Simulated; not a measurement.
Values are calculated unless marked as measured or tabulated.
All-electron atom: B in [He] 2s2 2p1 (the NIST ground configuration). Level of theory: non-relativistic Kohn-Sham, TPSS, spin-unpolarised, spherical densities, point nucleus; meta-GGA in the generalised Kohn-Sham scheme (a radial shooting solver on a logarithmic mesh with Libxc functionals).

Unscreened Slater integrals over Kohn-Sham orbitals (cm^-1).

integral    value
F0(2p,2p)   87866
F2(2p,2p)   39265
F0(2p,2s)   94542
G1(2p,2s)   58086
F0(2p,1s)  128100
G1(2p,1s)  9510.6
F0(2s,2s)  102630
F0(2s,1s)  144910
G0(2s,1s)  9364.0
F0(1s,1s)  632290

Derived for the open shells (J is the average intra-shell exchange parameter used in DFT+U). 2p: J = F2/5 = 7853 cm^-1.

Time and hardware: the run behind this took 0.06 s on one thread (processor not recorded).
